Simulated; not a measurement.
Trial structure: [C4H5Si]+ (intended: bonds 3 C–C, 4 C–H, 2 C–Si, 1 H–Si), every atom displaced at random, sigma 0.10 A.

```xyz
10

C     -0.3839    -0.9824    -0.1592
C      1.0888    -1.0017    -0.2020
Si     1.1812     0.9383     0.0793
C     -0.5661     1.2474     0.1167
C     -1.2499     0.1501     0.1661
H     -0.7997    -2.1276    -0.1614
H      1.8044    -1.8573    -0.3585
H      2.4067     1.8691    -0.2141
H     -1.1875     2.0529     0.4446
H     -2.2941    -0.2890     0.2884
```
Charge +1, spin multiplicity 1.

What does the optimisation end at, by PBE0/def2-TZVP, restricted as run?

After 8 energy evaluations the energy has fallen by 2.16 eV and the intended bonds are there. The end point (C2v): minimum.

Final geometry:
```xyz
10

C     -0.2915    -1.1594    -0.0893
C      1.0251    -0.9394    -0.2272
Si     1.1332     0.8604    -0.0478
C     -0.6175     1.2485     0.2121
C     -1.1887     0.0356     0.1517
H     -0.7417    -2.1466    -0.1416
H      1.7713    -1.7005    -0.4020
H      2.3068     1.7520    -0.1009
H     -1.1409     2.1785     0.3781
H     -2.2562    -0.1293     0.2668
```

Bonds are judged by distance (1.2 times the sum of covalent radii, 1.32 for bridging hydrogen, 1.5 where pieces are held stiffly; atoms across a flat four-ring of two O, N, S or halogen bridges, and doubly bridged s-block atoms, are not joined).
